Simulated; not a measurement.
Reactions of AlClH₄OSSi (`[SiH3][O][Al]([SH])[Cl]`).

Gas-phase electronic energies from the program, PBE0-D4/def2-TZVP geometries. CBS: MP2 limit from def2 TZ/QZ plus the TZ coupled-cluster correction, frozen cores. This one scheme is used for every species. Functionals use def2-TZVPP. B3LYP here is the variant with VWN-RPA as its local correlation; programs differ in this. For Br, Ga outer-core shells are correlated without core-valence functions, which leaves a few kJ/mol of doubt a bond. Scalar relativity is left out up to krypton. Each species was taken in one conformer, which may not be the lowest.

| reaction | CCSD(T)/CBS(def2) (eV) |
| --- | --- |
| `[SiH3][O][Al]([SH])[Cl]` + `NBCl` → `[SiH3][O][Al]([Cl])[Cl]` + `NBS` | -0.21 |
| `[SiH3][O][Al]([SH])[Cl]` + `C[SiH](F)S` → `[F][Al]([SH])[Cl]` + `C[SiH](S)O[SiH3]` | ? |
| `[SiH3][O][Al]([SH])[Cl]` + `N[SiH2]F` → `[NH2][Al]([SH])[Cl]` + `F[SiH2]O[SiH3]` | 0.09 |
| `[SiH3][O][Al]([SH])[Cl]` + `OC(F)(F)F` → `FC(F)(F)O[SiH3]` + `[OH][Al]([SH])[Cl]` | 0.24 |
| `[SiH3][O][Al]([SH])[Cl]` + `CC(O)S` → `[CH3][Al]([Cl])[O][SiH3]` + `OC(S)S` | 1.21 |
| `[SiH3][O][Al]([SH])[Cl]` + `NC(N)=O` → `NC(=O)N[SiH3]` + `[OH][Al]([SH])[Cl]` | 0.55 |
| `[SiH3][O][Al]([SH])[Cl]` + CH₃OH → `[OH][Al]([SH])[Cl]` + `CO[SiH3]` | ? |
| `[SiH3][O][Al]([SH])[Cl]` + `O[SiH]([SiH3])[GaH2]` → `[SiH3][O][Al]([Cl])[GaH2]` + `O[SiH]([SiH3])S` | 0.25 |
| `[SiH3][O][Al]([SH])[Cl]` + `FC(F)(F)Br` → `[SH][Al]([Cl])[Br]` + `FC(F)(F)O[SiH3]` | -0.56 |
| `[SiH3][O][Al]([SH])[Cl]` + `[NH2][Zn][OH]` → `[NH2][Zn][O][SiH3]` + `[OH][Al]([SH])[Cl]` | ? |

Question: Fill in the missing values. (An estimate is asked.)

Answer: the program gave: `[SiH3][O][Al]([SH])[Cl]` + `C[SiH](F)S` → `[F][Al]([SH])[Cl]` + `C[SiH](S)O[SiH3]`: 0.00 eV; `[SiH3][O][Al]([SH])[Cl]` + CH₃OH → `[OH][Al]([SH])[Cl]` + `CO[SiH3]`: +0.22 eV; `[SiH3][O][Al]([SH])[Cl]` + `[NH2][Zn][OH]` → `[NH2][Zn][O][SiH3]` + `[OH][Al]([SH])[Cl]`: -0.02 eV.

Largest T1 diagnostic: 0.017, for `[NH2][Zn][OH]`.

Wall times of runs on species here (5 to 13 atoms): PBE0-D4/def2-TZVPP single point (27 runs), 1.2 to 8.6 s each on 2 to 4 threads; PBE0-D4/def2-TZVP vibrational analysis (25 runs), 26 s to 3.7 min each on 2 to 4 threads, plus one NVIDIA H100 GPU for one of the runs. They ran on various AMD EPYC, Arm Neoverse and Intel Xeon processors (where recorded). Some hosts and some GPUs were shared, and the program was a development build.
